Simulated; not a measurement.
Compare A (`C[C@@H]1CCC[C@H](C)C1`) with its isomer B (`CC1(C)CCCCC1`).

Gas-phase electronic energies from the program, PBE0-D4/def2-TZVP geometries. CBS: MP2 limit from def2 TZ/QZ plus the TZ coupled-cluster correction, frozen cores. Functionals use def2-TZVPP. B3LYP here is the variant with VWN-RPA as its local correlation; programs differ in this.

A:

```xyz
24

C     2.144    1.657   -0.249
C     1.254    0.427   -0.256
C     0.552    0.249   -1.597
C    -0.364   -0.966   -1.603
C    -1.371   -0.905   -0.464
C    -0.692   -0.741    0.890
C    -1.706   -0.653    2.017
C     0.229    0.473    0.872
H     2.896    1.609   -1.042
H     2.668    1.765    0.705
H     1.552    2.564   -0.408
H     1.888   -0.457   -0.093
H    -0.039    1.151   -1.806
H     1.294    0.172   -2.399
H    -0.881   -1.048   -2.563
H     0.243   -1.875   -1.499
H    -2.048   -0.055   -0.623
H    -1.998   -1.803   -0.460
H    -0.067   -1.630    1.058
H    -1.214   -0.561    2.990
H    -2.347   -1.538    2.047
H    -2.352    0.221    1.889
H     0.741    0.567    1.836
H    -0.382    1.380    0.758
```

B:

Z-matrix (Å, degrees):
```
C
C 1 1.527
H 1 1.094 2 110.5
H 1 1.094 2 110.5 3 119.2
H 1 1.091 2 112.7 3 -120.4
C 2 1.534 1 110.7 3 -179.2
C 2 1.534 1 110.7 3 60.0
C 2 1.524 1 108.5 3 -59.6
C 6 1.522 2 113.7 1 -69.0
H 6 1.096 2 109.3 1 54.9
H 6 1.098 2 108.2 1 170.3
C 7 1.522 2 113.7 1 69.0
H 7 1.096 2 109.3 1 -54.9
H 7 1.098 2 108.2 1 -170.3
H 8 1.094 2 111.0 1 180.0
H 8 1.094 2 111.0 1 -60.0
H 8 1.094 2 111.0 1 60.0
C 9 1.522 6 111.2 2 -55.1
H 9 1.094 6 109.7 2 -177.4
H 9 1.096 6 110.0 2 66.3
H 12 1.096 7 110.0 2 -66.3
H 12 1.094 7 109.7 2 177.4
H 18 1.094 9 110.5 6 177.9
H 18 1.098 9 109.0 6 -65.3
```

Problem. Which isomer does CCSD(T)/CBS put lower? Give the gap. (Estimate.)

Solution. Computed: A, by 0.8 kcal/mol.

Problem. Give E(B) − E(A) in kcal/mol with ωB97M-V, HF/def2-TZVPP, B3LYP-D4, B3LYP, r2SCAN-D4, CCSD(T)/def2-TZVPP, PBE-D4. (Estimate.)

Solution. The program gave: ωB97M-V 0.8, HF/def2-TZVPP 3.2, B3LYP-D4 1.2, B3LYP 2.7, r2SCAN-D4 1.3, CCSD(T)/def2-TZVPP 0.6, PBE-D4 1.3. None reverses the order clearly.

Largest T1 diagnostic: 0.009.

In def2-TZVPP, CCSD(T) changes the Hartree–Fock value by −2.6 kcal/mol (the triples alone add −0.4 kcal/mol) and MP2 changes it by −3.1 kcal/mol. The D4 term adds −1.4 kcal/mol with B3LYP and −0.8 kcal/mol with PBE0; it sums over pairs of atoms, weighted by their polarisabilities, and B3LYP, whose exchange is more repulsive, gets the larger term.

Wall-clock times of runs on species here (24 atoms): r2SCAN-D4/def2-TZVPP single point (2 runs), 4.1 to 15 s each; PBE-D4/def2-TZVPP single point (2 runs), 3.6 to 18 s each; B3LYP-D4/def2-TZVPP single point (2 runs), 7.5 to 22 s each; wB97M-V/def2-TZVPP single point (2 runs), 9.5 to 23 s each; PBE0-D4/def2-TZVP relaxation (2 runs), 9.5 to 37 s each; CCSD(T)/def2-TZVPP single point (2 runs), 27 to 45 s each. They ran on one NVIDIA H100 GPU, with 4 to 5 threads of AMD EPYC 7R13. The hosts and some GPUs were shared, and the program was a development build.
